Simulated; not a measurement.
Np XXI, 73 electrons, occupied as [Xe] 4f14 5d5.

All-electron calculation, Dirac Kohn-Sham, relativistic LDA (MacDonald-Vosko exchange, VWN5 correlation), spin-unpolarised, spherical densities, finite nucleus; open shells fill j = l - 1/2 first; Fermi nuclear charge, rms radius 5.7436 fm. Program: a radial shooting solver on a logarithmic mesh with Libxc functionals.

Energy parts (eV):
total: -779307.95
kinetic: 954622.94
electron-nucleus: -1981666.61
Hartree: 258231.92
exchange-correlation: -10496.20

Orbitals (lengths in bohr, moments of r in powers of bohr; r(max) is where P^2 peaks):
orbital,occ.,eigenvalue (eV),<r>,r(max),<r^4>,<r^2>
1s1/2,2,-118235.7,0.01351,0.008023,1.889e-07,0.0002568
2s1/2,2,-22550.08,0.05588,0.04802,0.00002545,0.003772
2p1/2,2,-21799.53,0.04517,0.03416,0.00001448,0.002590
2p3/2,4,-17824.82,0.05547,0.04318,0.00002765,0.003751
3s1/2,2,-6037.874,0.1454,0.1354,0.0009008,0.02435
3p1/2,2,-5690.649,0.1364,0.1252,0.0007601,0.02181
3p3/2,4,-4770.110,0.1549,0.1431,0.001217,0.02789
3d3/2,4,-4213.364,0.1333,0.1098,0.0007652,0.02086
3d5/2,6,-4026.250,0.1388,0.1145,0.0008756,0.02247
4s1/2,2,-1859.960,0.3149,0.3007,0.01800,0.1121
4p1/2,2,-1701.599,0.3127,0.2962,0.01818,0.1114
4p3/2,4,-1458.225,0.3489,0.3307,0.02777,0.1382
4d3/2,4,-1203.696,0.3442,0.3177,0.02857,0.1365
4d5/2,6,-1158.554,0.3549,0.3275,0.03207,0.1448
4f5/2,6,-822.3642,0.3408,0.2765,0.03208,0.1354
4f7/2,8,-810.3003,0.3459,0.2808,0.03386,0.1394
5s1/2,2,-722.0288,0.6354,0.6144,0.2788,0.4503
5p1/2,2,-657.4363,0.6538,0.6284,0.3178,0.4783
5p3/2,4,-591.9260,0.7174,0.6929,0.4558,0.5749
5d3/2,4,-492.5006,0.7651,0.7305,0.6098,0.6580
5d5/2,1,-481.2395,0.7831,0.7492,0.6669,0.6889
6s1/2,0,-375.5750,1.134,1.141,2.702,1.426
6p1/2,0,-347.6778,1.179,1.187,3.184,1.545
6p3/2,0,-323.0736,1.265,1.282,4.203,1.777

The highest occupied level is 5d5/2 at -481.24 eV. For comparison, the ionisation energy in NIST's Atomic Spectra Database is 495 eV (theoretical). In exact Kohn-Sham theory the highest level is minus the ionisation energy; the functional's error, spin-orbit coupling or QED terms that a run lacks, the filling of open shells and the uncertainty of a tabulated value can all part the two. The density falls to 0.001 e/bohr^3 at r = 1.76 bohr.

Beside tabulated values, note that spin-unpolarised runs miss the spin-polarisation part of the exchange energy of open shells.

Cost: the calculation behind this took 0.15 s on one thread (processor not recorded).
